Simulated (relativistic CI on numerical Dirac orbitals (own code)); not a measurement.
**Bh55+: computed level list**

Calculated at this level of theory: Dirac-Coulomb-Breit CI, separate exchange-only KLI orbitals for each configuration, model QED, unscaled Slater integrals (own radial code, finite nucleus).

CI space (outside the closed core [Ar] 3d10 4p6 4d10): 4s²4f⁶, 4s²4f⁵5s, 4s²4f⁵5p, 4s4f⁷, 4s²4f⁵6s. Levels of other configurations are missing.

The lowest level is 4s²4f⁶ ³P0, with 46 % of that term; Hund's rules for 4s²4f⁶ give ⁷F with J = 0, of which the calculation keeps J, while another term leads.

| No. | Configuration | Term | J | E (cm⁻¹) | % | Lifetime (s) | jj configuration (%) |
| --- | --- | --- | --- | --- | --- | --- | --- |
| 1 | 4s²4f⁶ | ³P | 0 | 0 | 46 |  | 4f5/2^6 (98) |
| 2 | 4s²4f⁶ | ⁵D | 1 | 221729 | 54 | 2.51e-06 | 4f5/2^5 4f7/2 (98) |
| 3 | 4s²4f⁶ | ³H | 6 | 298882 | 21 |  | 4f5/2^5 4f7/2 (98) |
| 4 | 4s²4f⁶ | ⁵D | 2 | 301973 | 22 | 7.74e-05 | 4f5/2^5 4f7/2 (90) |
| 5 | 4s²4f⁶ | ³F | 3 | 332325 | 18 | 1.62e-03 | 4f5/2^5 4f7/2 (91) |
| 6 | 4s²4f⁶ | ³G | 4 | 355023 | 15 | 4.41e-03 | 4f5/2^5 4f7/2 (90) |
| 7 | 4s²4f⁶ | ³H | 5 | 358693 | 18 | 5.70e-04 | 4f5/2^5 4f7/2 (91) |
| 8 | 4s²4f⁶ | ⁷F | 0 | 472308 | 54 | 9.79e-07 | 4f5/2^4 4f7/2^2 (96) |
| 9 | 4s²4f⁶ | ⁵D | 2 | 483497 | 30 | 1.39e-06 | 4f5/2^4 4f7/2^2 (90) |
| 10 | 4s²4f⁶ | ⁵G | 6 | 512950 | 28 | 2.66e-06 | 4f5/2^4 4f7/2^2 (97) |
| 11 | 4s²4f⁶ | ⁷F | 3 | 521390 | 37 | 2.73e-06 | 4f5/2^4 4f7/2^2 (84) |
| 12 | 4s²4f⁶ | ³K | 7 | 541852 | 30 | 3.72e-06 | 4f5/2^4 4f7/2^2 (99) |
| 13 | 4s²4f⁶ | ⁷F | 1 | 542905 | 27 | 2.17e-06 | 4f5/2^4 4f7/2^2 (91) |
| 14 | 4s²4f⁶ | ⁷F | 4 | 545008 | 31 | 3.39e-06 | 4f5/2^4 4f7/2^2 (84) |
| 15 | 4s²4f⁶ | ⁷F | 5 | 551328 | 22 | 3.55e-06 | 4f5/2^4 4f7/2^2 (86) |
| 16 | 4s²4f⁶ | ³M | 10 | 560940 | 33 |  | 4f5/2^4 4f7/2^2 (99) |
| 17 | 4s²4f⁶ | ³I | 5 | 566475 | 20 | 3.01e-06 | 4f5/2^4 4f7/2^2 (97) |
| 18 | 4s²4f⁶ | ⁵D | 2 | 573324 | 24 | 4.61e-06 | 4f5/2^4 4f7/2^2 (95) |
| 19 | 4s²4f⁶ | ¹L | 8 | 573614 | 25 | 2.60e-03 | 4f5/2^4 4f7/2^2 (97) |
| 20 | 4s²4f⁶ | ³F | 3 | 587227 | 22 | 8.36e-06 | 4f5/2^4 4f7/2^2 (94) |
| 21 | 4s²4f⁶ | ⁵H | 4 | 589487 | 19 | 1.13e-05 | 4f5/2^4 4f7/2^2 (94) |
| 22 | 4s²4f⁶ | ⁵G | 2 | 595145 | 26 | 2.00e-06 | 4f5/2^4 4f7/2^2 (94) |
| 23 | 4s²4f⁶ | ³M | 9 | 596710 | 29 | 1.95e-03 | 4f5/2^4 4f7/2^2 (96) |
| 24 | 4s²4f⁶ | ³H | 6 | 602024 | 21 | 3.72e-05 | 4f5/2^4 4f7/2^2 (94) |
| 25 | 4s²4f⁶ | ³G | 4 | 605991 | 25 | 1.06e-05 | 4f5/2^4 4f7/2^2 (97) |
| 26 | 4s²4f⁶ | ³H | 5 | 612470 | 27 | 5.52e-06 | 4f5/2^4 4f7/2^2 (96) |
| 27 | 4s²4f⁶ | ⁵G | 3 | 615005 | 20 | 2.26e-06 | 4f5/2^4 4f7/2^2 (94) |
| 28 | 4s²4f⁶ | ³I | 6 | 616707 | 30 | 8.54e-06 | 4f5/2^4 4f7/2^2 (97) |
| 29 | 4s²4f⁶ | ³K | 7 | 622182 | 28 | 9.11e-05 | 4f5/2^4 4f7/2^2 (95) |
| 30 | 4s²4f⁶ | ³L | 8 | 625610 | 29 | 4.22e-04 | 4f5/2^4 4f7/2^2 (95) |
| 31 | 4s²4f⁶ | ⁵I | 6 | 625829 | 19 | 7.48e-06 | 4f5/2^4 4f7/2^2 (97) |
| 32 | 4s²4f⁶ | ³H | 4 | 640961 | 27 | 3.03e-06 | 4f5/2^4 4f7/2^2 (94) |
| 33 | 4s²4f⁶ | ³I | 7 | 659601 | 23 | 1.30e-04 | 4f5/2^4 4f7/2^2 (91) |
| 34 | 4s²4f⁶ | ³H | 5 | 663268 | 28 | 1.45e-05 | 4f5/2^4 4f7/2^2 (89) |
| 35 | 4s²4f⁶ | ⁵G | 2 | 668694 | 26 | 1.51e-05 | 4f5/2^4 4f7/2^2 (90) |
| 36 | 4s²4f⁶ | ⁵D | 0 | 671746 | 52 | 8.40e-06 | 4f5/2^4 4f7/2^2 (81) |
| 37 | 4s²4f⁶ | ³F | 3 | 673305 | 25 | 2.52e-05 | 4f5/2^4 4f7/2^2 (89) |
| 38 | 4s²4f⁶ | ³K | 8 | 686902 | 39 | 1.25e-04 | 4f5/2^4 4f7/2^2 (90) |
| 39 | 4s²4f⁶ | ³F | 4 | 689487 | 29 | 2.01e-05 | 4f5/2^4 4f7/2^2 (93) |
| 40 | 4s²4f⁶ | ³F | 4 | 697015 | 33 | 4.63e-06 | 4f5/2^4 4f7/2^2 (91) |
| 41 | 4s²4f⁶ | ³G | 5 | 702837 | 27 | 1.44e-05 | 4f5/2^4 4f7/2^2 (93) |
| 42 | 4s²4f⁶ | ³K | 6 | 715494 | 26 | 1.75e-05 | 4f5/2^4 4f7/2^2 (85) |
| 43 | 4s²4f⁶ | ³P | 1 | 727723 | 35 | 1.49e-05 | 4f5/2^4 4f7/2^2 (83) |
| 44 | 4s²4f⁶ | ³F | 2 | 740129 | 28 | 2.01e-05 | 4f5/2^4 4f7/2^2 (87) |
| 45 | 4s²4f⁶ | ³F | 3 | 759898 | 23 | 1.03e-06 | 4f5/2^3 4f7/2^3 (88) |
| 46 | 4s²4f⁶ | ⁷F | 1 | 762867 | 34 | 7.46e-07 | 4f5/2^3 4f7/2^3 (89) |
| 47 | 4s²4f⁶ | ⁷F | 6 | 763339 | 28 | 1.29e-06 | 4f5/2^3 4f7/2^3 (88) |
| 48 | 4s²4f⁶ | ³D | 3 | 770663 | 26 | 1.19e-05 | 4f5/2^4 4f7/2^2 (84) |
| 49 | 4s²4f⁶ | ⁷F | 4 | 778264 | 27 | 1.65e-06 | 4f5/2^3 4f7/2^3 (71) |
| 50 | 4s²4f⁶ | ⁷F | 5 | 784783 | 35 | 1.52e-06 | 4f5/2^3 4f7/2^3 (83) |
| 51 | 4s²4f⁶ | ³H | 4 | 784909 | 45 | 6.00e-06 | 4f5/2^4 4f7/2^2 (64) |
| 52 | 4s²4f⁶ | ³O | 10 | 793419 | 40 | 3.16e-06 | 4f5/2^3 4f7/2^3 (98) |
| 53 | 4s²4f⁶ | ⁵L | 7 | 795333 | 33 | 1.95e-06 | 4f5/2^3 4f7/2^3 (95) |
| 54 | 4s²4f⁶ | ⁷F | 2 | 798226 | 22 | 1.21e-06 | 4f5/2^3 4f7/2^3 (85) |
| 55 | 4s²4f⁶ | ⁵L | 8 | 803466 | 45 | 2.27e-06 | 4f5/2^3 4f7/2^3 (94) |
| 56 | 4s²4f⁶ | ⁵L | 9 | 806481 | 46 | 4.10e-06 | 4f5/2^3 4f7/2^3 (94) |
| 57 | 4s²4f⁶ | ⁵D | 3 | 815790 | 31 | 1.68e-06 | 4f5/2^3 4f7/2^3 (93) |
| 58 | 4s²4f⁶ | ⁵G | 6 | 817001 | 32 | 9.86e-06 | 4f5/2^4 4f7/2^2 (74) |
| 59 | 4s²4f⁶ | ³O | 11 | 817247 | 62 | 7.23e-06 | 4f5/2^3 4f7/2^3 (100) |
| 60 | 4s²4f⁶ | ¹Q | 12 | 822415 | 50 | 2.84e-01 | 4f5/2^3 4f7/2^3 (100) |
| 61 | 4s²4f⁶ | ³F | 2 | 824907 | 29 | 6.97e-06 | 4f5/2^4 4f7/2^2 (68) |
| 62 | 4s²4f⁶ | ⁵I | 4 | 826054 | 28 | 1.95e-06 | 4f5/2^3 4f7/2^3 (91) |
| 63 | 4s²4f⁶ | ⁵H | 6 | 826810 | 25 | 2.36e-06 | 4f5/2^3 4f7/2^3 (88) |
| 64 | 4s²4f⁶ | ³I | 5 | 827435 | 25 | 1.54e-06 | 4f5/2^3 4f7/2^3 (94) |
| 65 | 4s²4f⁶ | ⁵H | 5 | 830057 | 28 | 2.02e-06 | 4f5/2^3 4f7/2^3 (97) |
| 66 | 4s²4f⁶ | ³M | 8 | 836673 | 32 | 3.49e-06 | 4f5/2^3 4f7/2^3 (93) |
| 67 | 4s²4f⁶ | ³P | 0 | 836729 | 38 | 1.45e-06 | 4f5/2^3 4f7/2^3 (74) |
| 68 | 4s²4f⁶ | ³K | 7 | 839001 | 41 | 3.42e-06 | 4f5/2^3 4f7/2^3 (98) |
| 69 | 4s²4f⁶ | ³N | 9 | 840124 | 31 | 2.53e-06 | 4f5/2^3 4f7/2^3 (99) |
| 70 | 4s²4f⁶ | ³F | 4 | 842036 | 31 | 9.48e-06 | 4f5/2^4 4f7/2^2 (77) |

Energies count from the lowest computed level; lifetimes are radiative, by E1, M1, E2, M2 decay to levels of this space only; some are left blank where a channel outside the calculation adds to the decay or the decay crosses a small, uncertain gap. Filled j subshells are mostly left out of the jj labels.

The mean weight of the leading LS term, summed over parents, in these 70 levels is 30 %, and that of the leading jj configuration (from the same eigenvectors) 91 %, so jj coupling describes them better and the LS labels are nominal.

At this charge energies of transitions that change n are usually good to better than 1 %, and those within a shell (Δn = 0) to a few per cent.

LS names give the leading component of a level, which can be under half, so a name can repeat, a term be missing and a line seem to break the LS rules.

Run time: the calculation behind this took 1.8 s (wall time) on one thread (processor not recorded).
